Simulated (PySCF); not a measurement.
Cost against size for one kind of job: GIAO PBE0/pcSseg-1 NMR shielding, non-relativistic, gas phase (PySCF); work: shieldings, charges and field gradients. Hardware: an Arm Neoverse V1 with one thread, no GPU (shared host). Times come from a shared host and carry two figures at best.

```csv
species (SMILES),atoms,electrons,basis functions,SCF cycles,wall time
F[Se](F)(F)(F)(F)F,7,88,143,11,14 s
[Br][Al-]([Br])([Br])[Br],5,154,188,10,28 s
C=C(C)[SiH2][Se]C(F)(F)F,16,106,219,12,?
C1C[SiH]2CC[SiH]1CC2,22,78,220,12,45 s
CC[C@@](C)([SiH3])C(=S)CF,22,88,232,14,66 s
```

**Question.** Estimate the withheld figures.

**Answer.** `C=C(C)[SiH2][Se]C(F)(F)F`: 52 s.

**Question.** Which species took longest, and how many times the shortest run?

**Answer.** `CC[C@@](C)([SiH3])C(=S)CF`, at 66 s: about 4.7 times the shortest (14 s).
